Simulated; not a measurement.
Reactions of H₄OSiTe, SMILES `O[SiH2][TeH]`.

Gas-phase electronic energies from the program, PBE0-D4/def2-TZVP geometries. CBS: MP2 limit from def2 TZ/QZ plus the TZ coupled-cluster correction, frozen cores. This one scheme is used for every species. Functionals use def2-TZVPP. B3LYP here is the variant with VWN-RPA as its local correlation; programs differ in this. def2 core potentials past Kr. For As, Ge, Sb, Te outer-core shells are correlated without core-valence functions, which leaves a few kJ/mol of doubt a bond. Scalar relativity is left out up to krypton. One conformer a species, not always the lowest.

```tsv
reaction	CCSD(T)/CBS(def2) (eV)
`O[SiH2][TeH]` + `N[Si](O)(Cl)Cl` → `O[SiH2]N[Si](O)(Cl)Cl` + H₂Te	?
`O[SiH2][TeH]` + `[NH2][AlH][CH]([SiH3])Cl` → `[NH2][AlH][SiH2][TeH]` + `OC([SiH3])Cl`	1.74
`O[SiH2][TeH]` + `ClC[SiH2][SbH2]` → `O[SiH2][SiH2]CCl` + `[SbH2][TeH]`	?
`O[SiH2][TeH]` + `C=NCS` → `C=NC[TeH]` + `O[SiH2]S`	-0.26
`O[SiH2][TeH]` + `C=CCCCC` → `CC[SiH2][TeH]` + `C=CCCO`	1.44
`O[SiH2][TeH]` + `[NH2][GeH2][CH2]O` → `[NH2][GeH2][SiH2]O` + `OC[TeH]`	0.73
`O[SiH2][TeH]` + orthosilicic acid → `O[SiH2]O[Si](O)(O)O` + H₂Te	?
`O[SiH2][TeH]` + `N[SiH](O)F` → `O[SiH2]N[SiH](O)F` + H₂Te	-0.10
`O[SiH2][TeH]` + `CC(O)O` → `CC(O)(O)[TeH]` + silanol	1.16
`O[SiH2][TeH]` + `N[AsH2]` → `N[AsH][TeH]` + silanol	0.00
```

(1) Fill in the missing values. (Estimate.)

Largest T1 diagnostic: 0.012, for `ClC[SiH2][SbH2]`.

## Answers

(1) The program gave: `O[SiH2][TeH]` + `N[Si](O)(Cl)Cl` → `O[SiH2]N[Si](O)(Cl)Cl` + H₂Te: -0.14 eV; `O[SiH2][TeH]` + `ClC[SiH2][SbH2]` → `O[SiH2][SiH2]CCl` + `[SbH2][TeH]`: +0.32 eV; `O[SiH2][TeH]` + orthosilicic acid → `O[SiH2]O[Si](O)(O)O` + H₂Te: -0.71 eV.

Wall times of runs on species here (3 to 18 atoms): PBE0-D4/def2-TZVPP single point (28 runs), 0.25 to 14 s each on 2 to 4 threads, plus one NVIDIA H100 GPU for 4 of the runs; PBE0-D4/def2-TZVP vibrational analysis (15 runs), 1.5 s to 4.1 min each on 2 to 4 threads. They ran on various AMD EPYC, Arm Neoverse and Intel Xeon processors (where recorded). Some hosts and some GPUs were shared, and the program was a development build.
